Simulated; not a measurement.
Values are calculated unless marked as measured or tabulated.
All-electron atom: Mn V in [Ar] 3d3.

Code: a radial shooting solver on a logarithmic mesh with Libxc functionals. Model: non-relativistic Kohn-Sham, BP86, spin-polarised, spherical densities, point nucleus; open shells are filled with parallel spins first.

Energy parts (hartree):
| part | energy |
|---|---|
| total | -1147.09503 |
| kinetic | 1146.27931 |
| electron-nucleus | -2680.45727 |
| Hartree | 437.49784 |
| exchange-correlation | -50.41492 |

Orbitals (lengths in bohr, moments of r in powers of bohr; <r^-3> diverges for s and p1/2; r(90%) holds 90 % of the orbital's charge):
orbital,occ.,eigenvalue (hartree),<r>,<r^4>,<r^-3>,r(90%)
1s up,1,-236.4814,0.06156,0.00006596,-,0.110
1s down,1,-236.4818,0.06156,0.00006596,-,0.110
2s up,1,-29.17160,0.2826,0.01549,-,0.438
2s down,1,-29.10846,0.2822,0.01538,-,0.437
2p up,3,-25.31273,0.2485,0.01170,403.9,0.407
2p down,3,-25.26530,0.2480,0.01159,405.1,0.406
3s up,1,-5.23067,0.8396,1.035,-,1.25
3s down,1,-5.09144,0.8425,1.053,-,1.25
3p up,3,-4.11222,0.8716,1.316,53.36,1.33
3p down,3,-3.97517,0.8761,1.353,52.58,1.34
3d up,3,-2.29970,0.9554,2.540,5.449,1.56
3d down,0,-2.16569,0.9723,2.799,5.326,1.60
4s up,0,-1.53955,2.139,38.86,-,3.09
4s down,0,-1.48934,2.188,42.53,-,3.16
4p up,0,-1.25624,2.378,60.79,8.666,3.46

The highest occupied level is 3d up at -62.578 eV. The electron density at the nucleus is 1.058e+04 e/bohr^3. For comparison, the ionisation energy in NIST's Atomic Spectra Database is 72.4 eV (semi-empirical). In exact Kohn-Sham theory the highest level is minus the ionisation energy, but local and semilocal functionals leave it too shallow, through self-interaction and a potential that decays too fast; potentials with the right tail come closer. Virial ratio -V/T = 2.00071. The spin density at the nucleus is -0.676 e/bohr^3 (1s -0.017, 2s -1.398, 3s 0.739), a Fermi contact field of -35.4 T. The density falls to 0.001 e/bohr^3 at r = 2.50 bohr. Summed over all electrons, <r^2> = 10.98 bohr^2, which gives a Langevin (diamagnetic) susceptibility term of -8.7 x 10^-6 cm^3/mol.

Cost: the calculation behind this took 0.15 s of wall time on one thread (processor not recorded).
